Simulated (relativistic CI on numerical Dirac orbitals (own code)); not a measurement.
**Energy levels of No⁴⁴⁺**

These numbers are calculated, not measured: Dirac-Coulomb-Breit CI, orbitals from a KLI potential per configuration, a model potential for QED, unscaled Slater integrals (own radial code, finite nucleus).

Configuration list (outside the closed core [Ar] 3d10): 4s2 4p6 4d10 4f12, 4s2 4p6 4d9 4f13, 4s2 4p6 4d10 4f11 5s, 4s2 4p6 4d8 4f14, 4s2 4p6 4d10 4f10 5s2, 4s2 4p6 4d10 4f11 5p, 4s2 4p5 4d10 4f13, 4s2 4p6 4d10 4f10 5s 5p, 4s2 4p6 4d10 4f11 5d, 4s2 4p6 4d9 4f12 5s, 4s2 4p6 4d10 4f10 5p2, 4s2 4p6 4d10 4f10 5s 5d, 4s2 4p6 4d9 4f11 5s2, 4s2 4p4 4d10 4f14, 4s 4p6 4d10 4f13, 4s2 4p6 4d8 4f13 5s, 4s2 4p6 4d10 4f11 5f, 4s2 4p6 4d9 4f12 5p, 4s2 4p5 4d9 4f14, 4s2 4p6 4d10 4f11 6s, 4s2 4p6 4d10 4f11 5g, 4s2 4p6 4d10 4f11 6p, 4s2 4p6 4d8 4f13 5d, 4s2 4p6 4d10 4f11 6d, 4s2 4p5 4d10 4f12 5s, 4p6 4d10 4f14, 4s 4p6 4d9 4f14, 4s2 4p6 4d10 4f11 7s, 4s2 4p4 4d10 4f13 5s, 4s 4p6 4d10 4f12 5s, 4s 4p5 4d10 4f14, 4s 4p5 4d10 4f13 5s, 4p6 4d10 4f13 5s, 4s 4p6 4d10 4f12 6s. Levels of other configurations are missing.

The lowest level is 4s2 4p6 4d10 4f12 3H_6, with 94 % of that term; Hund's rules for 4s2 4p6 4d10 4f12 give 3H with J = 6, in agreement.

```tsv
No.	Configuration	Term	J	E (Ry)	%	Landé g	Lifetime (s)
1	4s2 4p6 4d10 4f12	3H	6	0.0000	94	1.149	
2	4s2 4p6 4d10 4f12	3F	4	0.1317	60	1.135	1.49e+04
3	4s2 4p6 4d10 4f12	1D	2	0.6390	53	1.058	6.74e+00
4	4s2 4p6 4d10 4f12	3P	0	1.4587	60		1.96e-01
5	4s2 4p6 4d10 4f12	3H	5	1.5674	100	1.026	7.71e-06
6	4s2 4p6 4d10 4f12	1G	4	1.7340	37	1.030	1.83e-05
7	4s2 4p6 4d10 4f12	3F	3	1.7800	100	1.076	9.80e-06
8	4s2 4p6 4d10 4f12	3P	2	2.2335	58	1.146	1.34e-05
9	4s2 4p6 4d10 4f12	1I	6	2.3594	94	1.003	3.06e-05
10	4s2 4p6 4d10 4f12	3P	1	2.5440	100	1.494	1.37e-05
11	4s2 4p6 4d10 4f12	3H	4	3.2786	70	0.862	5.38e-06
12	4s2 4p6 4d10 4f12	1D	2	3.7256	45	0.941	5.06e-06
13	4s2 4p6 4d10 4f12	1S	0	4.8011	60		3.10e-06
14	4f11(4I°) 5s	5I°	8	23.7510	79	1.216	
15	4f11(4I°) 5s	3I°	7	23.9345	56	1.110	1.65e-07
16	4f11(2G°) 5s	3G°	5	24.1634	46	1.236	1.46e-07
17	4f11(4F°) 5s	3F°	4	24.2651	24	1.045	6.24e-08
18	4f11(2H°) 5s	3H°	6	24.3100	50	1.211	9.34e-08
19	4f11(2H°) 5s	1H°	5	24.4251	27	1.057	5.01e-08
20	4f11(2P°) 5s	3P°	2	24.4264	39	1.410	3.27e-08
21	4f11(2D°) 5s	3D°	1	24.4773	40	0.921	1.34e-08
22	4f11(2D°) 5s	3D°	3	24.8836	61	1.299	7.58e-08
23	4f11(2D°) 5s	3D°	2	24.9485	34	1.015	1.63e-07
24	4f11(2F°) 5s	3F°	4	25.1244	48	1.264	1.68e-07
25	4f11(2F°) 5s	3F°	3	25.2089	27	1.035	3.96e-08
26	4f11(4I°) 5s	5I°	7	25.3354	71	1.152	1.48e-06
27	4f11(4I°) 5s	5I°	6	25.4049	52	1.035	9.98e-07
28	4f11(4F°) 5s	5F°	5	25.7023	37	1.142	3.56e-07
29	4f11(2H°) 5s	3H°	4	25.7116	32	0.985	1.81e-07
30	4f11(4G°) 5s	5G°	6	25.7859	40	1.188	9.06e-07
31	4f11(4F°) 5s	5F°	4	25.8582	31	1.156	1.56e-07
32	4f11(4S°) 5s	5S°	2	25.8697	49	1.509	8.26e-08
33	4f11(2G°) 5s	3G°	3	25.8744	34	1.020	5.66e-08
34	4f11(4G°) 5s	5G°	5	25.8757	28	1.068	1.58e-07
35	4f11(2K°) 5s	3K°	8	25.8979	60	1.118	
36	4f11(4S°) 5s	3S°	1	25.9668	44	1.090	2.16e-08
37	4f11(2K°) 5s	3K°	7	25.9712	33	1.003	9.46e-08
38	4f11(4G°) 5s	5G°	5	26.0538	42	1.213	3.20e-07
39	4f11(2D°) 5s	3D°	3	26.1387	50	1.268	8.64e-08
40	4f11(4G°) 5s	3G°	4	26.1416	34	1.105	8.65e-08
41	4f11(2D°) 5s	1D°	2	26.2023	37	0.994	2.49e-08
42	4f11(2P°) 5s	3P°	0	26.2063	77		3.51e-08
43	4f11(2P°) 5s	3P°	1	26.2671	48	1.307	3.66e-08
44	4f11(2I°) 5s	3I°	7	26.3145	68	1.092	6.76e-08
45	4f11(2I°) 5s	3I°	6	26.3163	53	0.993	4.90e-08
46	4f11(2I°) 5s	1I°	6	26.4071	46	1.062	3.06e-08
47	4f11(2I°) 5s	3I°	5	26.4072	48	0.943	4.25e-08
48	4f11(4D°) 5s	5D°	2	26.4338	34	1.023	2.48e-07
49	4f11(2L°) 5s	3L°	9	26.4349	100	1.104	
50	4f11(4D°) 5s	5D°	4	26.4351	62	1.348	7.59e-07
51	4f11(2D°) 5s	3D°	1	26.4637	60	0.759	4.24e-08
52	4f11(4D°) 5s	3D°	2	26.5011	34	0.894	1.09e-07
53	4f11(2L°) 5s	1L°	8	26.5074	51	1.000	
54	4f11(4G°) 5s	3G°	3	26.5249	20	1.071	2.17e-07
55	4f11(4D°) 5s	3D°	3	26.5925	55	1.211	8.16e-08
56	4f11(2H°) 5s	3H°	4	26.8469	61	0.872	1.19e-07
57	4f11(2H°) 5s	3H°	5	26.8681	32	1.069	1.25e-07
58	4f11(4I°) 5s	5I°	5	27.1086	51	0.946	1.23e-07
59	4f11(4I°) 5s	5I°	6	27.1138	35	1.085	9.43e-07
60	4f11(2G°) 5s	3G°	3	27.2276	78	0.819	2.49e-07
61	4f11(2G°) 5s	3G°	4	27.2523	45	1.058	2.21e-07
62	4f11(4I°) 5s	5I°	4	27.3359	37	0.898	1.57e-07
63	4f11(4I°) 5s	3I°	5	27.3679	39	1.059	5.08e-07
64	4f11(4F°) 5s	5F°	2	27.5933	37	1.111	7.67e-08
65	4f11(4F°) 5s	5F°	3	27.5992	28	1.113	1.06e-07
66	4f11(4F°) 5s	5F°	1	27.6738	34	0.926	4.02e-08
67	4f11(4F°) 5s	3F°	2	27.6923	34	1.116	8.95e-08
68	4f11(2K°) 5s	3K°	6	27.7211	57	0.918	9.44e-08
69	4f11(2K°) 5s	3K°	7	27.7270	35	1.052	1.02e-06
70	4f11(2G°) 5s	3G°	3	27.7285	53	0.908	5.46e-08
```

Energies count from the lowest computed level; ° marks odd parity; lifetimes are radiative, by E1, M1, E2, M2 decay to levels of this space only; some are left blank where a channel outside the calculation adds to the decay or the decay crosses a small, uncertain gap. Percentages are summed over parent terms; the parents shown are those of the largest component, closed shells are left out there.

The mean weight of the leading LS term, summed over parents, in these 70 levels is 51 %, and that of the leading jj configuration (from the same eigenvectors) 96 %, so jj coupling describes them better and the LS labels are nominal.

At this charge energies of transitions that change n are usually good to better than 1 %, and those within a shell (Δn = 0) to a few per cent.

LS names give the leading component of a level, which can be under half, so a name can repeat, a term be missing and a line seem to break the LS rules.

Time and hardware: the calculation behind this took 9.5 s (wall time) on one thread (processor not recorded).
